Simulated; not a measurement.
Reactions of F₃H₃Si₂ (`F[SiH2][SiH](F)F`).

Program: an electronic-structure code. Geometries: PBE0-D4/def2-TZVP. ΔE: electronic, gas phase. CCSD(T)/CBS is the MP2 limit (def2-TZVPP, def2-QZVPP) plus CCSD(T) − MP2 in def2-TZVPP, frozen cores. This one scheme is used for every species, atoms too. Open shells (•) are unrestricted, without spin–orbit coupling. Spin–orbit coupling would lower the free atoms: a little for F. Bonds to Br are less sure, by a few kJ/mol each and by 10 to 20 or more in all where they break to atoms, as the def2 sets lack core-valence functions. Scalar relativity is left out up to krypton. One conformer a species, not always the lowest.

```csv
reaction,CCSD(T)/CBS(def2) (eV)
`F[SiH2][SiH](F)F` + `CBO` → `CBO[SiH2]F` + `F[SiH2]F`,?
`F[SiH2][SiH](F)F` + `C=N` → `C=N[SiH2]F` + `F[SiH2]F`,-0.82
`F[SiH2][SiH](F)F` + NH₃ → `N[SiH](F)F` + `F[SiH3]`,-1.06
`F[SiH2][SiH](F)F` + `OBS` → `F[SiH2]OBS` + `F[SiH2]F`,-1.41
`F[SiH2][SiH](F)F` + `C=C[SiH2]S` → `C=C[SiH2]S[SiH](F)F` + `F[SiH3]`,?
`F[SiH2][SiH](F)F` + `N[SiH2][SiH3]` → `F[SiH2]N[SiH2][SiH3]` + `F[SiH2]F`,-1.14
`F[SiH2][SiH](F)F` + `BN` → `BN[SiH](F)F` + `F[SiH3]`,?
`F[SiH2][SiH](F)F` + `CC(=O)O` → `CC(=O)O[SiH](F)F` + `F[SiH3]`,-1.35
`F[SiH2][SiH](F)F` + HBr → `F[SiH2][SiH](F)Br` + H–F,0.43
`F[SiH2][SiH](F)F` → F• + `F[SiH][SiH2]F`•,6.87
```

(1) Fill in the missing values. (Best estimate.)

Largest T1 diagnostic: 0.015, for `CC(=O)O`.

## Answers

(1) The calculation gave: `F[SiH2][SiH](F)F` + `CBO` → `CBO[SiH2]F` + `F[SiH2]F`: -1.37 eV; `F[SiH2][SiH](F)F` + `C=C[SiH2]S` → `C=C[SiH2]S[SiH](F)F` + `F[SiH3]`: -1.03 eV; `F[SiH2][SiH](F)F` + `BN` → `BN[SiH](F)F` + `F[SiH3]`: -0.96 eV.

Wall-clock times of runs on species here (2 to 13 atoms): PBE0-D4/def2-TZVPP single point (23 runs), 0.15 to 7.5 s each on 2 to 4 threads, plus one NVIDIA H100 GPU for 2 of the runs; PBE0-D4/def2-TZVP vibrational analysis (18 runs), 1.2 s to 3.6 min each on 2 to 4 threads, plus one NVIDIA H100 GPU for one of the runs. They ran on various AMD EPYC, Arm Neoverse and Intel Xeon processors (where recorded). Some hosts and some GPUs were shared, and the program was a development build.
